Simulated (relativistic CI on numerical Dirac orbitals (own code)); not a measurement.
**Forbidden lines of Hs XVII**

Computed by Dirac-Coulomb-Breit CI, separate exchange-only KLI orbitals for each configuration, model QED (radiative potential, 1s self-energy scaled to tabulated hydrogen-like ionisation energies), unscaled Slater integrals (own radial code, finite nucleus).

Configurations in the expansion (outside the closed core [Xe] 4f14 5d10 6p6): 5f6 6s2, 5f8, 5f7 6s, 5f5 6s2 7s, 5f4 6s2 7s2, 5f5 6s2 8s, 5f6 7s2. Levels of other configurations are missing.

| λ vac (nm) | Lower | Upper | Type | A (s⁻¹) | gf | Branching (%) |
| --- | --- | --- | --- | --- | --- | --- |
| 140.42 | 5f6 6s2 5D_1 [2] | 5f6 6s2 5D_2 [16] | M1 | 1.38e+02 | 2.04e-07 | 11.6 |
| 160.27 | 5f6 6s2 7F_2 [3] | 5f6 6s2 5G_2 [22] | M1 | 8.17e+02 | 1.57e-06 | 34.3 |
| 165.17 | 5f6 6s2 3H_6 [5] | 5f6 6s2 5I_7 [29] | M1 | 8.73e+01 | 5.36e-07 | 26.7 |
| 168.27 | 5f6 6s2 7F_2 [3] | 5f6 6s2 5G_3 [19] | M1 | 7.78e+01 | 2.31e-07 | 23.5 |
| 173.39 | 5f6 6s2 7F_3 [4] | 5f6 6s2 5G_3 [26] | M1 | 4.07e+02 | 1.29e-06 | 16.4 |
| 174.76 | 5f6 6s2 7F_3 [4] | 5f6 6s2 5H_4 [25] | M1 | 1.63e+02 | 6.73e-07 | 33.8 |
| 186.68 | 5f6 6s2 5D_1 [2] | 5f6 6s2 3F_2 [9] | M1 | 2.08e+03 | 5.42e-06 | 85.8 |
| 192.94 | 5f6 6s2 7F_3 [4] | 5f6 6s2 5G_2 [22] | M1 | 1.19e+03 | 3.32e-06 | 50.0 |
| 193.78 | 5f6 6s2 7F_4 [6] | 5f6 6s2 5I_5 [27] | M1 | 4.86e+02 | 3.01e-06 | 66.6 |
| 198.34 | 5f6 6s2 7F_4 [6] | 5f6 6s2 5G_3 [26] | M1 | 1.98e+03 | 8.16e-06 | 79.7 |
| 201.10 | 5f6 6s2 7F_5 [7] | 5f6 6s2 5K_6 [28] | M1 | 8.19e+02 | 6.46e-06 | 66.8 |
| 204.65 | 5f6 6s2 7F_3 [4] | 5f6 6s2 5G_3 [19] | M1 | 1.94e+02 | 8.53e-07 | 58.8 |
| 216.81 | 5f6 6s2 3H_6 [5] | 5f6 6s2 3H_5 [17] | M1 | 1.04e+03 | 8.06e-06 | 98.2 |
| 234.22 | 5f6 6s2 7F_4 [6] | 5f6 6s2 5H_4 [21] | M1 | 1.50e+02 | 1.11e-06 | 36.4 |
| 234.61 | 5f6 6s2 7F_3 [4] | 5f6 6s2 5D_2 [16] | M1 | 9.11e+02 | 3.76e-06 | 76.3 |
| 244.86 | 5f6 6s2 7F_2 [3] | 5f6 6s2 3G_3 [12] | M1 | 1.00e+03 | 6.30e-06 | 68.3 |
| 247.56 | 5f6 6s2 7F_2 [3] | 5f6 6s2 7F_1 [11] | M1 | 2.22e+03 | 6.11e-06 | 88.6 |
| 252.21 | 5f6 6s2 5D_1 [2] | 5f6 6s2 7F_0 [8] | M1 | 4.24e+03 | 4.04e-06 | 100.0 |
| 253.15 | 5f6 6s2 7F_5 [7] | 5f6 6s2 5H_4 [21] | M1 | 2.35e+02 | 2.03e-06 | 56.8 |
| 264.48 | 5f6 6s2 3H_6 [5] | 5f6 6s2 5L_7 [15] | M1 | 9.12e+02 | 1.43e-05 | 96.6 |
| 269.43 | 5f6 6s2 3H_6 [5] | 5f6 6s2 7F_5 [14] | M1 | 6.05e+01 | 7.24e-07 | 5.5 |
| 276.01 | 5f6 6s2 7F_3 [4] | 5f6 6s2 7F_4 [13] | M1 | 4.68e+02 | 4.81e-06 | 43.7 |
| 281.39 | 5f6 6s2 7F_2 [3] | 5f6 6s2 3F_2 [9] | M1 | 3.36e+02 | 1.99e-06 | 13.9 |
| 283.04 | 5f6 6s2 7F_6 [10] | 5f6 6s2 5I_7 [29] | M1 | 8.99e+01 | 1.62e-06 | 27.5 |
| 292.23 | 5f6 6s2 7F_6 [10] | 5f6 6s2 5K_6 [28] | M1 | 2.55e+02 | 4.24e-06 | 20.8 |
| 326.75 | 5f6 6s2 7F_4 [6] | 5f6 6s2 7F_5 [14] | M1 | 2.43e+02 | 4.27e-06 | 22.2 |
| 330.31 | 5f6 6s2 7F_3 [4] | 5f6 6s2 3G_3 [12] | M1 | 4.48e+02 | 5.12e-06 | 30.5 |
| 345.09 | 5f6 6s2 7F_4 [6] | 5f6 6s2 7F_4 [13] | M1 | 5.80e+02 | 9.32e-06 | 54.2 |
| 354.34 | 5f6 6s2 5D_0 [1] | 5f6 6s2 5D_1 [2] | M1 | 1.03e+03 | 5.82e-06 | 100.0 |
| 364.81 | 5f6 6s2 7F_5 [7] | 5f6 6s2 7F_5 [14] | M1 | 7.78e+02 | 1.71e-05 | 71.1 |
| 364.98 | 5f6 6s2 3G_3 [12] | 5f6 6s2 5G_3 [26] | M1 | 7.43e+01 | 1.04e-06 | 3.0 |
| 371.09 | 5f6 6s2 3G_3 [12] | 5f6 6s2 5H_4 [25] | M1 | 2.81e+02 | 5.22e-06 | 58.2 |
| 372.36 | 5f6 6s2 3F_2 [9] | 5f6 6s2 5G_2 [22] | M1 | 3.44e+02 | 3.57e-06 | 14.4 |
| 385.30 | 5f6 6s2 7F_6 [10] | 5f6 6s2 5L_6 [23] | M1 | 6.36e+02 | 1.84e-05 | 91.1 |
| 396.64 | 5f6 6s2 3H_6 [5] | 5f6 6s2 7F_6 [10] | M1 | 8.32e+02 | 2.55e-05 | 95.9 |
| 439.90 | 5f6 6s2 5L_7 [15] | 5f6 6s2 5I_7 [29] | M1 | 1.28e+02 | 5.58e-06 | 39.2 |
| 441.92 | 5f6 6s2 7F_4 [13] | 5f6 6s2 5I_5 [27] | M1 | 2.21e+02 | 7.11e-06 | 30.2 |
| 448.10 | 5f6 6s2 7F_5 [14] | 5f6 6s2 5K_6 [28] | M1 | 7.56e+01 | 2.96e-06 | 6.2 |
| 462.50 | 5f6 6s2 5L_7 [15] | 5f6 6s2 5K_6 [28] | M1 | 6.88e+01 | 2.87e-06 | 5.6 |
| 532.63 | 5f6 6s2 7F_0 [8] | 5f6 6s2 7F_1 [11] | M1 | 2.42e+02 | 3.09e-06 | 9.7 |
| 554.68 | 5f6 6s2 5D_1 [2] | 5f6 6s2 7F_2 [3] | M1 | 3.55e+02 | 8.19e-06 | 99.9 |
| 644.82 | 5f6 6s2 7F_5 [7] | 5f6 6s2 7F_6 [10] | M1 | 3.53e+01 | 2.86e-06 | 4.1 |
| 711.71 | 5f6 6s2 7F_5 [14] | 5f6 6s2 5L_6 [23] | M1 | 3.91e+01 | 3.86e-06 | 5.6 |
| 793.78 | 5f6 6s2 7F_6 [10] | 5f6 6s2 5L_7 [15] | M1 | 3.20e+01 | 4.53e-06 | 3.4 |
| 946.51 | 5f6 6s2 7F_2 [3] | 5f6 6s2 7F_3 [4] | M1 | 7.21e+01 | 6.78e-06 | 100.0 |

Terms are leading LS components. Brackets give the number of a level in order of energy, since labels repeat. The list gives strong lines, with weight on those to low levels, among the lowest 200 of 2438 levels, so that lines to higher ones, which can be the strongest, are missing. Levels whose partners in the same complex of configurations lie outside the list can be far off, and so can their lines. Rates are taken at the computed energies, electric ones in the length gauge.

At this charge energies of transitions that change n are usually good to better than 1 %, and those within a shell (Δn = 0) to a few per cent. Terms inside the open d or f shell come out 10 to 20 % too wide with unscaled integrals.

Task: From the table, what is the radiative lifetime of 5f6 6s2 5K_6?

Result: The listed rates from this level add up to about 1.22e+03 s⁻¹, 99 % of its decay; with all channels τ = 8.15e-04 s.

LS names give the leading component of a level, which can be under half, so a name can repeat, a term be missing and a line seem to break the LS rules.

Run time: the run behind this took 1.1 s on one thread (processor not recorded).
